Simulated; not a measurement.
Task: These are the eigenvalues of the occupied orbitals of an atom or ion with whole-number occupations (hartree). All-electron calculation, Dirac Kohn-Sham, exchange-only PBE, spin-unpolarised, spherical densities, finite nucleus; Fermi nuclear charge, rms radius of each element as measured or else 0.836 A^(1/3) + 0.57 fm. Program: a radial shooting solver on a logarithmic mesh with Libxc functionals.

1s1/2: -3727.184
2s1/2: -690.7870
2p1/2: -665.7684
2p3/2: -558.8557
3s1/2: -178.9897
3p1/2: -167.5444
3p3/2: -143.2656
3d3/2: -124.6195
3d5/2: -119.5552
4s1/2: -51.81556
4p1/2: -46.72808
4p3/2: -40.55564
4d3/2: -32.30167
4d5/2: -31.14772
4f5/2: -20.34597
4f7/2: -20.05939
5s1/2: -18.80241
5p1/2: -16.84642
5p3/2: -15.33786
5d3/2: -12.33766

Which element is it, and in what charge state? The configuration may be excited. Open shells, if any, fill j = l - 1/2 first.

Result: Z = 87, francium, charge +16: Fr16+ in [Xe] 4f14 5d3. The list shows which subshells hold electrons but not how many an open one holds; the 1s level, -3727.2 hartree, gives Z - s = 86.3 by -(Z - s)^2/2, which with screening and relativity narrows Z to a few neighbours, and the depths of the outer levels then fix element, charge and occupations together.

Cost: the calculation behind this took 0.17 s of wall time on one thread (processor not recorded).
